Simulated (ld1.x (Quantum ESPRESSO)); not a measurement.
# Logarithmic derivatives: arsenic, RRKJ

ld1.x (Quantum ESPRESSO) 7.5 input, shortened:

```
&input
   title='As', zed=33., rel=1, dft='PBE', iswitch=3,
   config='[Ar] 3d10 4s2 4p3'
 /
 &inputp
   pseudotype=2, tm=.false., rho0=0.02, lloc=0,
   nlcc=.true., rcore=0.85
 /
3
3P  2  1   6.00   0.00  0.95  0.95  0.0
3D  3  2  10.00   0.00  1.00  1.00  0.0
4S  1  0   2.00   0.00  1.40  1.40  0.0
 &test
   configts(1)='3p6 3d10 4s2 4p3'
 /
```

Occupied shells without a wave of their own: 4p. They enter only through the test configuration that unscreens the potential, and ld1.x also counts them in the model core charge.

The phase is arctan(r·u′/u) with u = r·R(r), unwrapped; energies in Ry, scanned from -12 to 5 Ry. A pole is an energy at which the radial function vanishes at the test radius. The pseudo phase is shifted by a multiple of π to meet the all-electron one at the reference energy, and phase errors are pseudo minus all-electron; the curves can meet again beyond the range given. Levels narrower than the energy grid can be missing from the lists of poles.

Task: For each channel, where are the poles, and over which energies does the pseudopotential scatter like the atom?

Result:

| channel | radius (bohr) | reference energy (Ry) | poles, all-electron | poles, pseudo | unbroken range about the reference energy with phases within 0.05 rad | phase error 1 Ry above the reference energy (rad) |
| --- | --- | --- | --- | --- | --- | --- |
| s | 1.54 | -1.07 | none | none | the whole range | -0.009 |
| p | 1.54 | -9.83 | -9.70 | -9.69 | below -3.7 | +0.008 |
| d | 1.54 | -2.99 | -2.64 | -2.63 | -3.2 to -0.5 | +0.022 |

The potential misses its own reference levels by up to 2.1 eV, so it is not fit for use. ld1.x takes every shell without a wave as core, so the model core holds the 4p electrons as well and exchange and correlation see them twice. This cancels in the reference configuration, but the file is broken for other ones, and its errors say nothing about a proper core correction.

Phases in the p channel:

| E (Ry) | all-electron | pseudo |
| --- | --- | --- |
| -12.00 | 1.348 | 1.353 |
| -11.52 | 1.336 | 1.341 |
| -11.04 | 1.316 | 1.323 |
| -10.56 | 1.273 | 1.281 |
| -10.08 | 0.984 | 1.004 |
| -9.60 | -1.634 | -1.631 |
| -9.12 | -1.733 | -1.727 |
| -8.64 | -1.765 | -1.756 |
| -8.16 | -1.784 | -1.774 |
| -7.68 | -1.799 | -1.787 |
| -7.20 | -1.812 | -1.799 |
| -6.72 | -1.826 | -1.810 |
| -6.24 | -1.839 | -1.821 |
| -5.76 | -1.854 | -1.832 |
| -5.28 | -1.871 | -1.844 |
| -4.80 | -1.889 | -1.857 |
| -4.32 | -1.910 | -1.871 |
| -3.84 | -1.934 | -1.887 |
| -3.36 | -1.963 | -1.905 |
| -2.88 | -1.997 | -1.925 |
| -2.40 | -2.040 | -1.948 |
| -1.92 | -2.094 | -1.974 |
| -1.44 | -2.165 | -2.006 |
| -0.96 | -2.261 | -2.043 |
| -0.48 | -2.396 | -2.088 |
| 0.00 | -2.589 | -2.143 |
| 0.48 | -2.865 | -2.213 |
| 0.96 | -3.220 | -2.303 |
| 1.44 | -3.586 | -2.420 |
| 1.92 | -3.884 | -2.575 |
| 2.40 | -4.096 | -2.778 |
| 2.88 | -4.244 | -3.031 |
| 3.36 | -4.348 | -3.312 |
| 3.84 | -4.425 | -3.583 |
| 4.32 | -4.484 | -3.811 |
| 4.80 | -4.530 | -3.989 |

Time and hardware: the run behind this took 3.6 s on one thread (processor not recorded).
